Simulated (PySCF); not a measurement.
Geometry:
```json
{"atom": "Cl1", "x (Å)": "-5.073", "y (Å)": "-3.768", "z (Å)": "-2.083"}
{"atom": "C2", "x (Å)": "-3.566", "y (Å)": "-3.079", "z (Å)": "-1.632"}
{"atom": "C3", "x (Å)": "-2.456", "y (Å)": "-3.792", "z (Å)": "-1.357"}
{"atom": "C4", "x (Å)": "-1.255", "y (Å)": "-3.019", "z (Å)": "-0.989"}
{"atom": "C5", "x (Å)": "-1.330", "y (Å)": "-1.672", "z (Å)": "-0.949"}
{"atom": "Ge6", "x (Å)": "-3.143", "y (Å)": "-1.177", "z (Å)": "-1.429"}
{"atom": "H7", "x (Å)": "-2.426", "y (Å)": "-4.885", "z (Å)": "-1.399"}
{"atom": "H8", "x (Å)": "-0.333", "y (Å)": "-3.565", "z (Å)": "-0.756"}
{"atom": "H9", "x (Å)": "-0.481", "y (Å)": "-1.040", "z (Å)": "-0.684"}
{"atom": "H10", "x (Å)": "-3.957", "y (Å)": "-0.501", "z (Å)": "-0.316"}
{"atom": "H11", "x (Å)": "-3.289", "y (Å)": "-0.392", "z (Å)": "-2.742"}
```

Geometry: PBE0-D3(BJ)/def2-SVP; GIAO absolute shieldings from PySCF 2.14, gas phase, non-relativistic, averaged over equivalent atoms.

At PBE0/STO-3G (52 basis functions, 5.3 s wall time on 1 thread of an Arm Neoverse V1, shared host):
```
  atoms  σ (ppm)
    Cl1    945.3
     C2    108.7
     C4    113.3
     C3    115.6
     C5    124.5
    Ge6   2092.4
     H8    26.14
     H7    26.28
     H9    26.56
H10/H11    30.15
```

Question: What do these become at BHandHLYP/pcSseg-1?

Answer: 
```
  atoms  σ at BHandHLYP/pcSseg-1  change
    Cl1                    757.1  -188.2
     C2                     27.4   -81.3
     C4                     28.3   -85.0
     C3                     33.5   -82.1
     C5                     50.6   -73.9
    Ge6                   1524.3  -568.1
     H8                    24.58   -1.56
     H7                    24.74   -1.54
     H9                    25.35   -1.21
H10/H11                    26.94   -3.21
```

The largest change is at Ge6 (germanium bonded to 2 C, 2 H, in a 5-membered ring). Cost: 158 basis functions, 18 s wall time on 1 thread of an Arm Neoverse V1, shared host. The order of the carbon signals is the same at both levels.

Relativistic effects, spin–orbit coupling among them, are left out; they matter for Ge and for the light atoms bonded to it. Carbons that carry Cl, above all several Cl atoms, come out too deshielded, partly because spin–orbit coupling is missing.
